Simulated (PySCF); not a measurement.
Cu(CO)(CN), C2CuNO (singlet state).
Geometry (PBE0-D3(BJ)/def2-SVP, Å), atoms numbered from 1 in this order:
```
atom  x, y, z in Å
Cu1   -0.0018    0.0161    0.0194
C2     0.0047    0.0183    1.8608
O3     0.0099    0.0091    2.9875
C4    -0.0058   -0.0123   -1.8519
N5    -0.0070   -0.0312   -3.0159
```

The closed-shell ground state was solved at several levels (PySCF, density fitting, gas phase, non-relativistic).

```json
{"level": "wB97X-D/def2-SVPD", "basis functions": "117", "HOMO (eV)": "-10.46", "LUMO (eV)": "-1.37", "gap (eV)": "9.09", "dipole (D)": "7.73"}
{"level": "PBE/pcSseg-1 (pcSseg-2 on Cu)", "basis functions": "141", "HOMO (eV)": "-7.11", "LUMO (eV)": "-3.96", "gap (eV)": "3.15", "dipole (D)": "6.64"}
{"level": "PBE0/pcSseg-1 (pcSseg-2 on Cu)", "basis functions": "141", "HOMO (eV)": "-8.53", "LUMO (eV)": "-3.04", "gap (eV)": "5.49", "dipole (D)": "7.35"}
{"level": "B3LYP/pcSseg-1 (pcSseg-2 on Cu)", "basis functions": "141", "HOMO (eV)": "-8.27", "LUMO (eV)": "-3.29", "gap (eV)": "4.98", "dipole (D)": "7.20"}
```

**Question.** Estimate the row for PBE/pcJ-1 (pcSseg-1 on Cu), a basis of 153 functions; the other rows only guide the guess.

**Answer.** HOMO -7.04 eV, LUMO -3.91 eV, gap 3.13 eV, dipole 6.66 D.

**Question.** Over all these levels, which gives the widest orbital gap and which the narrowest?

**Answer.** wB97X-D/def2-SVPD (range-separated hybrid) has the widest, 9.09 eV, and PBE/pcJ-1 (pcSseg-1 on Cu) (GGA) the narrowest, 3.13 eV. Functional and basis both differ between the two, so the spread mixes both effects.

**Question.** In the pcSseg-1 (pcSseg-2 on Cu) basis, how does the gap go with the fixed share of exact exchange?

**Answer.** PBE (0 %) 3.15 eV; B3LYP (20 %) 4.98 eV; PBE0 (25 %) 5.49 eV. Each rise in the share widens the gap here.

**Question.** How far do the dipole and the HOMO energy spread over the levels?

**Answer.** The dipole runs from 6.64 to 7.73 D (mean 7.12 D) and the HOMO from -10.46 to -7.04 eV.

Wall time of the runs with 5 atoms in the input: B3LYP/pcSseg-1 Cu:pcSseg-2 NMR shielding, 9.6 s; PBE0/pcSseg-1 Cu:pcSseg-2 NMR shielding, 13 s; TDDFT wB97X-D/def2-SVPD, 14 s; PBE/pcSseg-1 Cu:pcSseg-2 NMR shielding, 17 s; PBE/pcJ-1 Cu:pcSseg-1 indirect spin-spin coupling, 18 s. They ran on one thread (processor not recorded). The times give a sense of scale, and aren't a controlled comparison.
